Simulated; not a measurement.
Ba I, 56 electrons, occupied as [Xe] 6s2.

All-electron calculation, scalar-relativistic Kohn-Sham, LDA (Slater exchange, VWN5 correlation), spin-unpolarised, spherical densities, finite nucleus; Fermi nuclear charge, rms radius 4.8378 fm. Program: a radial shooting solver on a logarithmic mesh with Libxc functionals.

Energy parts (hartree):
part                       energy
total                  -8129.0011
kinetic                 8578.6276
electron-nucleus      -19675.0284
Hartree                 3158.5926
exchange-correlation    -191.1928

Orbitals (lengths in bohr, moments of r in powers of bohr; r(max) is where P^2 peaks; r(90%) holds 90 % of the orbital's charge):
| orbital | occ. | eigenvalue (hartree) | r(90%) | <r^2> | r(max) | <1/r> |
|---|---|---|---|---|---|---|
| 1s | 2 | -1367.702 | 0.0461 | 0.0008899 | 0.01644 | 60.64 |
| 2s | 2 | -216.2229 | 0.170 | 0.01423 | 0.09297 | 13.95 |
| 2p | 6 | -194.0065 | 0.157 | 0.01130 | 0.07464 | 13.27 |
| 3s | 2 | -45.62405 | 0.429 | 0.09768 | 0.2667 | 5.035 |
| 3p | 6 | -38.49896 | 0.435 | 0.09767 | 0.2608 | 4.780 |
| 3d | 10 | -28.11700 | 0.418 | 0.08400 | 0.2150 | 4.533 |
| 4s | 2 | -8.93906 | 0.970 | 0.5132 | 0.6249 | 2.086 |
| 4p | 6 | -6.63795 | 1.04 | 0.5833 | 0.6536 | 1.921 |
| 4d | 10 | -3.29504 | 1.21 | 0.7458 | 0.6953 | 1.655 |
| 5s | 2 | -1.24239 | 2.36 | 3.010 | 1.466 | 0.8083 |
| 5p | 6 | -0.69125 | 2.82 | 4.198 | 1.668 | 0.6804 |
| 5d | 0 | -0.07842 | 5.73 | 15.18 | 2.513 | 0.3767 |
| 6s | 2 | -0.12295 | 6.93 | 25.22 | 4.057 | 0.2663 |
| 6p | 0 | -0.04698 | 9.43 | 46.10 | 5.393 | 0.1955 |
| 7s | 0 | -0.00363 | 23.5 | 267.4 | 11.46 | 0.08889 |

The highest occupied level is 6s at -3.346 eV. The density falls to 0.001 e/bohr^3 at r = 5.48 bohr.

Run time: the run behind this took 1.8 s on one thread (processor not recorded).
